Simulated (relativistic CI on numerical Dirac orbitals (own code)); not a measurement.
# Calculated levels, Ts CXVII

Computed by Dirac equation for one electron, model QED (radiative potential, 1s self-energy scaled to tabulated hydrogen-like ionisation energies) (own radial code, finite nucleus).

Configuration list: 1s, 2s, 2p, 3s, 3p, 3d, 4s, 4p, 4d, 4f, 5s, 5p, 5d, 5f, 5g, 6s, 6p, 6d. Levels of other configurations are missing.

The lowest level is 1s ²S1/2, with 100 % of that term; Hund's rules for 1s give ²S with J = 1/2, in agreement.

```
No.  Configuration  Term    J  E (10³ cm⁻¹)    %  Landé g
  1             1s    ²S  1/2             0  100    1.381
  2             2p   ²P°  1/2       1420327  100    0.496
  3             2s    ²S  1/2       1425586  100    1.835
  4             2p   ²P°  3/2       1551814  100    1.232
  5             3p   ²P°  1/2       1728754  100    0.596
  6             3s    ²S  1/2       1730253  100    1.933
  7             3d    ²D  3/2       1767773  100    0.753
  8             3p   ²P°  3/2       1767852  100    1.288
  9             3d    ²D  5/2       1775526  100    1.158
 10             4p   ²P°  1/2       1830120  100    0.628
 11             4s    ²S  1/2       1830716  100    1.965
 12             4d    ²D  3/2       1846132  100    0.774
 13             4p   ²P°  3/2       1846164  100    1.308
 14             4f   ²F°  5/2       1849444  100    0.833
 15             4d    ²D  5/2       1849455  100    1.176
 16             4f   ²F°  7/2       1850961  100    1.120
 17             5p   ²P°  1/2       1874482  100    0.643
 18             5s    ²S  1/2       1874773  100    1.979
 19             5d    ²D  3/2       1882475  100    0.783
 20             5p   ²P°  3/2       1882490  100    1.318
 21             5f   ²F°  5/2       1884173  100    0.841
 22             5d    ²D  5/2       1884179  100    1.185
 23             5g    ²G  7/2       1884955  100    0.874
 24             5f   ²F°  7/2       1884957  100    1.128
 25             5g    ²G  9/2       1885409  100    1.097
 26             6p   ²P°  1/2       1897597  100    0.650
 27             6s    ²S  1/2       1897760  100    1.987
 28             6d    ²D  3/2       1902129  100    0.788
 29             6p   ²P°  3/2       1902138  100    1.323
 30             6d    ²D  5/2       1903113  100    1.190
```

Energies count from the lowest computed level; ° marks odd parity.

A run of the calculation behind this took 1.2 s on one thread (processor not recorded).
